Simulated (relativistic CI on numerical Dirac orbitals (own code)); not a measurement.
Electric-dipole lines of Ds102+

Computed by Dirac-Coulomb-Breit CI, orbitals from a KLI potential per configuration, QED by a radiative potential, unscaled Slater integrals (own radial code, finite nucleus).

Configuration list (outside the closed core 1s2): 2s2 2p4, 2s 2p5, 2p6, 2s2 2p3 3s, 2s2 2p3 3p, 2s2 2p3 3d, 2p5 3s, 2p5 3p, 2s 2p4 3s, 2p5 3d, 2s2 2p3 4s, 2s 2p4 3p, 2s2 2p3 4p, 2s2 2p2 3s2, 2s2 2p3 4d, 2s 2p4 3d, 2s2 2p3 4f, 2s2 2p2 3s 3p, 2s2 2p3 5s, 2s2 2p2 3s 3d, 2s2 2p3 5p, 2s2 2p2 3p2, 2s2 2p3 5d, 2s2 2p3 5f, 2s2 2p3 5g, 2s2 2p2 3p 3d, 2s2 2p2 3d2, 2s 2p3 3s2, 2s 2p4 4s, 2s 2p4 4p, 2s 2p3 3s 3p, 2s 2p4 4d, 2s 2p4 4f, 2s 2p3 3s 3d, 2s 2p3 3p2, 2s 2p3 3p 3d. Levels of other configurations are missing.

```tsv
λ vac (nm)	Lower	Upper	A (s⁻¹)	E lower (Ry)	E upper (Ry)
0.03919	2s2 2p4 3P_2 [1]	2s2 2p3 3d 3D°_2 [91]	1.05e+16	0.00	2325.27
0.03920	2s2 2p4 3P_2 [1]	2s2 2p3 3d 3F°_3 [90]	9.75e+15	0.00	2324.73
0.04235	2s2 2p4 3P_2 [1]	2s2 2p3 4d 3D°_3 [61]	4.16e+15	0.00	2151.58
0.05566	2s2 2p4 3P_1 [3]	2s2 2p3 3d 3P°_2 [123]	4.00e+15	737.81	2375.16
0.05569	2s2 2p4 1D_2 [4]	2s2 2p3 3d 3F°_3 [122]	4.77e+15	738.57	2374.91
0.05574	2s 2p5 3P°_2 [5]	2s 2p4 3d 3D_3 [167]	5.82e+15	792.56	2427.54
0.05586	2s2 2p4 3P_1 [3]	2s2 2p3 3d 3S°_1 [110]	7.94e+15	737.81	2369.24
0.05588	2s2 2p4 1D_2 [4]	2s2 2p3 3d 1F°_3 [112]	8.83e+15	738.57	2369.41
0.05588	2s2 2p4 3P_1 [3]	2s2 2p3 3d 3D°_2 [109]	8.94e+15	737.81	2368.63
0.05588	2s2 2p4 1D_2 [4]	2s2 2p3 3d 1D°_2 [111]	8.99e+15	738.57	2369.37
0.05595	2s2 2p4 3P_2 [1]	2s2 2p3 3d 3D°_3 [25]	1.21e+16	0.00	1628.64
0.05601	2s2 2p4 3P_2 [1]	2s2 2p3 3d 3D°_2 [24]	5.34e+15	0.00	1627.09
0.05603	2s 2p5 1P°_1 [6]	2s 2p4 3d 1D_2 [170]	1.14e+16	804.30	2430.66
0.05611	2s 2p5 3P°_2 [5]	2s 2p4 3d 3P_2 [164]	9.72e+15	792.56	2416.71
0.05616	2s 2p5 3P°_2 [5]	2s 2p4 3d 3D_3 [162]	7.17e+15	792.56	2415.24
0.05618	2s2 2p4 1S_0 [2]	2s2 2p3 3d 1P°_1 [26]	7.49e+15	8.47	1630.62
0.11330	2s2 2p4 3P_2 [1]	2s 2p5 1P°_1 [6]	1.30e+15	0.00	804.30
0.15683	2s2 2p3 3p 3D_3 [14]	2s2 2p3 4d 3F°_4 [59]	7.71e+14	1569.44	2150.49
0.16003	2s2 2p3 3d 3D°_2 [18]	2s2 2p3 4f 3F_3 [63]	1.25e+15	1583.60	2153.03
0.16017	2s2 2p3 3d 3F°_3 [19]	2s2 2p3 4f 3G_4 [64]	1.56e+15	1584.31	2153.25
0.17007	2s2 2p3 3d 3F°_4 [23]	2s2 2p3 4f 3G_5 [72]	1.56e+15	1625.59	2161.41
0.17053	2s2 2p3 3d 3D°_2 [24]	2s2 2p3 4f 3F_3 [73]	1.26e+15	1627.09	2161.45
0.17107	2s2 2p3 3d 3D°_3 [25]	2s2 2p3 4f 3F_4 [71]	1.38e+15	1628.64	2161.33
0.36349	2s2 2p3 4d 3F°_4 [59]	2s2 2p3 5f 3G_5 [147]	2.88e+14	2150.49	2401.19
0.36693	2s2 2p3 4f 3F_3 [63]	2s2 2p3 5g 3G°_4 [150]	4.26e+14	2153.03	2401.38
0.36718	2s2 2p3 4f 3G_4 [64]	2s2 2p3 5g 3H°_5 [151]	4.76e+14	2153.25	2401.43
0.37576	2s2 2p3 4f 3F_4 [71]	2s2 2p3 5g 3G°_5 [155]	4.46e+14	2161.33	2403.85
0.37579	2s2 2p3 4f 3G_5 [72]	2s2 2p3 5g 3H°_6 [157]	4.78e+14	2161.41	2403.90
0.37586	2s2 2p3 4f 3F_3 [73]	2s2 2p3 5g 3G°_4 [156]	4.26e+14	2161.45	2403.90
0.39593	2s2 2p3 3s 3P°_2 [7]	2s2 2p3 3p 3D_3 [14]	1.18e+14	1339.28	1569.44
```

Terms are leading LS components. Brackets give the number of a level in order of energy, since labels repeat. The list gives strong lines, with weight on those to low levels, without lines whose two gauges differ by over a factor of 2.5, among the lowest 191 of 1883 levels, so that lines to higher ones, which can be the strongest, are missing. Levels whose partners in the same complex of configurations lie outside the list can be far off, and so can their lines. Rates are taken at the computed energies, electric ones in the length gauge.

At this charge energies of transitions that change n are usually good to better than 1 %, and those within a shell (Δn = 0) to a few per cent.

LS names give the leading component of a level, which can be under half, so a name can repeat, a term be missing and a line seem to break the LS rules.

The calculation behind this took 3.8 s of wall time on one thread (processor not recorded).
